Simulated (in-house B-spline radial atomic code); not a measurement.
**Binding energies in Bk67+**

NIST's tabulated ground configuration is [Ar] 3d10 4s2; each binding energy is the energy of the ion with one electron taken from that subshell, relaxed, less that of the parent. All numbers are computed (Dirac-Hartree-Fock, average of configuration; Fermi nucleus of rms radius 5.81532 fm) with a radial B-spline atomic code at the basis-set limit, not measured. Energies include first-order Breit, QED and recoil terms.

| subshell | X-ray name | binding energy (eV) | -ε (eV) | relaxation (eV) |
| --- | --- | --- | --- | --- |
| 1s | K | 136044 | 136992.9 | 62.2 |
| 2s | L1 | 29656.3 | 29807.1 | 22.2 |
| 2p1/2 | L2 | 28781.1 | 28937.9 | 27.6 |
| 2p3/2 | L3 | 23817.7 | 23910.2 | 21.5 |
| 3s | M1 | 10690.4 | 10724.6 | 3.8 |
| 3p1/2 | M2 | 10303.6 | 10338.2 | 4.8 |
| 3p3/2 | M3 | 9079.3 | 9099.0 | 3.4 |
| 3d3/2 | M4 | 8514 | 8531.2 | 5.0 |
| 3d5/2 | M5 | 8272.2 | 8285.4 | 4.4 |
| 4s | N1 | 5270.7 | 5281.7 | 0.4 |

Relaxation = -ε minus the binding energy without Breit, QED and recoil terms.

Emission lines follow as differences of binding energies, with λ = 12398.42 eV·Å / E:

```tsv
line	holes	energy (eV)	wavelength (Å)
K-L3	1s → 2p3/2	112226.7	0.11048
K-L2	1s → 2p1/2	107263.3	0.11559
K-M3	1s → 3p3/2	126965.1	0.097652
L3-M5	2p3/2 → 3d5/2	15545.5	0.79756
L2-M4	2p1/2 → 3d3/2	20267.1	0.61175
L1-M3	2s → 3p3/2	20577.0	0.60254
L3-M1	2p3/2 → 3s	13127.3	0.94448
```

(1) What screening constant σ does Moseley's law, E = (3/4)·13.6057 eV·(Z - σ)², need for K-L3?

Moseley's non-relativistic formula needs a falling, then negative, screening constant for heavy elements, because relativity binds the 1s electron more strongly than the formula allows.

(2) What does it cost to remove both a 2p3/2 and a 3d3/2 electron?

(3) What does it cost to remove two 4s electrons?

(4) What does it cost to remove both a 3d5/2 and a 3d3/2 electron?

Results:

(1) σ = -7.87.

(2) 32566 eV, which is 233.9 eV more than the two single binding energies together.

(3) 10633 eV, which is 91.98 eV more than the two single binding energies together.

(4) 16970 eV, which is 184.2 eV more than the two single binding energies together.

Cost: 16 timed runs behind this took 0.28 to 0.48 s of wall time each (median 0.33 s), on one thread (processor not recorded).
